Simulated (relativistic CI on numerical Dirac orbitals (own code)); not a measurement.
Forbidden transitions in Pa⁶⁷⁺

Calculated at this level of theory: Dirac-Coulomb-Breit CI, KLI orbitals optimised for each configuration, a model potential for QED, unscaled Slater integrals (own radial code, finite nucleus).

Configurations in the expansion (outside the closed core [Ne]): 3s²3p⁶3d⁶, 3s²3p⁵3d⁷, 3s²3p⁴3d⁸, 3s3p⁶3d⁷, 3p⁶3d⁸, 3s3p⁵3d⁸, 3s²3p⁶3d⁵4s, 3s²3p⁶3d⁵4p, 3s²3p⁴3d⁷4s, 3s²3p⁶3d⁵4d, 3s²3p⁵3d⁶4s, 3s²3p⁶3d⁵4f, 3s²3p⁶3d⁴4s², 3s3p⁶3d⁶4s, 3p⁶3d⁷4s, 3s²3p⁶3d⁵5s. Levels of other configurations are missing.

```
λ vac (Å)               Lower               Upper  Type   A (s⁻¹)  log gf
   55.679   3s²3p⁶3d⁶ ³F4 [1]  3s²3p⁶3d⁶ ³F3 [15]    M1  6.18e+06   -4.70
   58.620   3s²3p⁶3d⁶ ³P2 [2]  3s²3p⁶3d⁶ ³F3 [15]    M1  8.66e+06   -4.51
   61.377   3s²3p⁶3d⁶ ⁵D1 [6]  3s²3p⁶3d⁶ ³D1 [23]    M1  3.17e+07   -4.27
   61.673   3s²3p⁶3d⁶ ³F4 [1]  3s²3p⁶3d⁶ ³D3 [10]    M1  1.54e+07   -4.21
   61.806   3s²3p⁶3d⁶ ³G5 [8]  3s²3p⁶3d⁶ ¹G4 [24]    M1  3.47e+07   -3.75
   63.376   3s²3p⁶3d⁶ ⁵D3 [4]  3s²3p⁶3d⁶ ⁵D3 [19]    M1  4.42e+07   -3.73
   63.426   3s²3p⁶3d⁶ ⁵D4 [5]  3s²3p⁶3d⁶ ⁵D3 [19]    M1  3.57e+07   -3.82
   64.232   3s²3p⁶3d⁶ ³F2 [9]  3s²3p⁶3d⁶ ³F2 [25]    M1  2.93e+07   -4.04
   64.854   3s²3p⁶3d⁶ ⁵D4 [5]  3s²3p⁶3d⁶ ³H4 [18]    M1  8.73e+07   -3.30
   64.900  3s²3p⁶3d⁶ ³D3 [10]  3s²3p⁶3d⁶ ³F2 [25]    M1  1.73e+07   -4.26
   65.040   3s²3p⁶3d⁶ ³H6 [7]  3s²3p⁶3d⁶ ¹I6 [21]    M1  2.60e+07   -3.67
   65.244   3s²3p⁶3d⁶ ³G5 [8]  3s²3p⁶3d⁶ ¹I6 [21]    M1  1.09e+07   -4.05
   65.696   3s²3p⁶3d⁶ ³F4 [1]   3s²3p⁶3d⁶ ³G5 [8]    M1  1.34e+07   -4.02
   65.992   3s²3p⁶3d⁶ ³P2 [2]   3s²3p⁶3d⁶ ³F2 [9]    M1  3.93e+07   -3.89
   66.200   3s²3p⁶3d⁶ ³H6 [7]  3s²3p⁶3d⁶ ³H5 [20]    M1  3.55e+07   -3.59
   66.411   3s²3p⁶3d⁶ ³G5 [8]  3s²3p⁶3d⁶ ³H5 [20]    M1  1.76e+07   -3.89
   66.447   3s²3p⁶3d⁶ ³F2 [9]  3s²3p⁶3d⁶ ³F3 [22]    M1  1.85e+07   -4.07
   67.063   3s²3p⁶3d⁶ ⁵D3 [4]  3s²3p⁶3d⁶ ⁵D2 [16]    M1  1.06e+08   -3.45
   67.162  3s²3p⁶3d⁶ ³D3 [10]  3s²3p⁶3d⁶ ³F3 [22]    M1  2.98e+07   -3.85
   67.274   3s²3p⁶3d⁶ ³P0 [3]  3s²3p⁶3d⁶ ³P1 [13]    M1  2.87e+07   -4.23
   68.343   3s²3p⁶3d⁶ ⁵D1 [6]  3s²3p⁶3d⁶ ⁵D0 [17]    M1  1.57e+08   -3.96
   68.384   3s²3p⁶3d⁶ ³G5 [8]  3s²3p⁶3d⁶ ³H4 [18]    M1  1.63e+07   -3.99
   69.320   3s²3p⁶3d⁶ ³F4 [1]   3s²3p⁶3d⁶ ⁵D4 [5]    M1  6.30e+07   -3.39
   69.380   3s²3p⁶3d⁶ ³F4 [1]   3s²3p⁶3d⁶ ⁵D3 [4]    M1  5.45e+07   -3.56
   69.634   3s²3p⁶3d⁶ ⁵D1 [6]  3s²3p⁶3d⁶ ⁵D2 [16]    M1  3.39e+07   -3.91
   70.731   3s²3p⁶3d⁶ ³F2 [9]  3s²3p⁶3d⁶ ⁵D3 [19]    M1  1.59e+07   -4.08
   71.108   3s²3p⁶3d⁶ ³P2 [2]   3s²3p⁶3d⁶ ⁵D1 [6]    M1  7.31e+07   -3.78
   74.006   3s²3p⁶3d⁶ ³P2 [2]   3s²3p⁶3d⁶ ⁵D3 [4]    M1  1.90e+07   -3.96
   74.804  3s²3p⁶3d⁶ ¹G4 [12]  3s²3p⁶3d⁶ ³F3 [22]    M1  1.71e+07   -4.00
   79.720  3s²3p⁶3d⁶ ¹G4 [12]  3s²3p⁶3d⁶ ³H5 [20]    M1  9.55e+06   -4.00
```

Terms are leading LS components. Brackets give the number of a level in order of energy, since labels repeat. The list gives strong lines, with weight on those to low levels, among the lowest 200 of 2582 levels, so that lines to higher ones, which can be the strongest, are missing. Levels whose partners in the same complex of configurations lie outside the list can be far off, and so can their lines. Rates are taken at the computed energies, electric ones in the length gauge.

At this charge energies of transitions that change n are usually good to better than 1 %, and those within a shell (Δn = 0) to a few per cent.

LS names give the leading component of a level, which can be under half, so a name can repeat, a term be missing and a line seem to break the LS rules.

Time and hardware: the run behind this took 1.1 s of wall time on one thread (processor not recorded).
